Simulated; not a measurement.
Coupled-cluster diagnostics for Hg₂S₃.

Geometry of the singlet (r2SCAN-D4/def2-SVP):

```xyz
5

Hg   -1.498    0.648   -0.215
Hg    3.170   -0.840   -0.673
S     1.189   -1.097    1.249
S     0.205    0.616    1.475
S    -3.066    0.673   -1.836
```

In the def2 sets Hg takes a core potential; there is no spin–orbit coupling. Correlated methods freeze 15 core orbitals; core or outer-core shells of Hg are correlated, in sets that lack core-valence functions. The geometry of the singlet was relaxed on an unsound state (restricted singlet, unstable towards broken spin symmetry at other levels and untested here). Another isomer (singlet) lies 1.23 eV lower at PBE0-D4/def2-TZVP; other spin states weren't run for this one.

Estimate the CCSD(T) correlation energy, the shares of MP2 and (T), T1 and the reference's ⟨S²⟩ for: charge 0, singlet, own geometry in def2-SVP; and the rough time on 4 threads of Arm Neoverse V1 on a shared host.


```
                          state     basis  correlation (eV)  MP2 share (%)  (T) share (%)     T1  ⟨S²⟩ (pure)  wall time                                                            remarks
charge 0, singlet, own geometry  def2-SVP           -33.695           93.8            8.6  0.088  0.00 (0.00)       59 s  flagged by the program, large T1 (0.088), restricted SCF unstable
```
Customary marks for T1 are 0.02 (closed shells), 0.045 (open shells) and about 0.05 (3d metals). T1 exceeds 0.02 in 1 of 1 rows and 0.045 in 1; the higher it lies, the less the single-reference result can be trusted.
